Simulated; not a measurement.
Reactions of `C#CC(C)F`.

Calculated with an electronic-structure code (gas phase, PBE0-D4/def2-TZVP geometries, no zero-point term in ΔE). CCSD(T)/CBS is the MP2 limit (def2-TZVPP, def2-QZVPP) plus CCSD(T) − MP2 in def2-TZVPP, frozen cores. This one scheme is used for every species. Elements past krypton have def2 core potentials. For Br, Sn outer-core shells are correlated without core-valence functions, which leaves a few kJ/mol of doubt a bond. Scalar relativity is left out up to krypton. One conformer a species, not always the lowest.

(1) Order these by ΔE at CCSD(T)/CBS, lowest first. (Best estimate.)
A. `C#CC(C)F` + `[SnH4]` → `C#[C][SnH3]` + `CCF`
B. `C#CC(C)F` + HBr → `CC(F)Br` + `C#C`
C. `C#CC(C)F` + `OCO` → `CC(F)OCO` + `C#C`

Largest T1 diagnostic: 0.014, for `C#[C][SnH3]`.

Results:

(1) A (-44.7 kJ/mol), C (+3.4 kJ/mol), B (+20.5 kJ/mol).

Wall times of runs on species here: PBE0-D4/def2-TZVP vibrational analysis (7 runs), 3.5 s to 3.2 min each. They ran on 2 threads of AMD EPYC 7R13 or Arm Neoverse V1 (where recorded). Some shared hosts; development build.
